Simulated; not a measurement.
Results of a calculation; reference values are marked as such.
Lv, 116 electrons, occupied as [Rn] 5f14 6d10 7s2 7p4 (a chosen configuration; the ground configuration is not known). Level of theory: scalar-relativistic Kohn-Sham, exchange-only r2SCAN, spin-polarised, spherical densities, finite nucleus; open shells are filled with parallel spins first (spin-orbit coupling, left out, can overturn this in heavy ions); meta-GGA in the generalised Kohn-Sham scheme; Fermi nuclear charge, rms radius 6.12 fm (estimated from 0.836 A^(1/3) + 0.57 fm) (a radial shooting solver on a logarithmic mesh with Libxc functionals).

X-ray form factor f0, the Fourier transform of the density (f0(0) = 116):

sin(theta)/lambda (1/angstrom)  f0 (electrons)
0.05                                   114.280
0.1                                    109.982
0.15                                   104.611
0.2                                     99.086
0.25                                    93.737
0.3                                     88.663
0.4                                     79.480
0.5                                     71.636
0.6                                     64.998
0.8                                     54.487
1                                       46.594
1.25                                    39.321
1.5                                     34.024
2                                       26.288

Cost: the run behind this needed 0.42 s on one thread (processor not recorded).
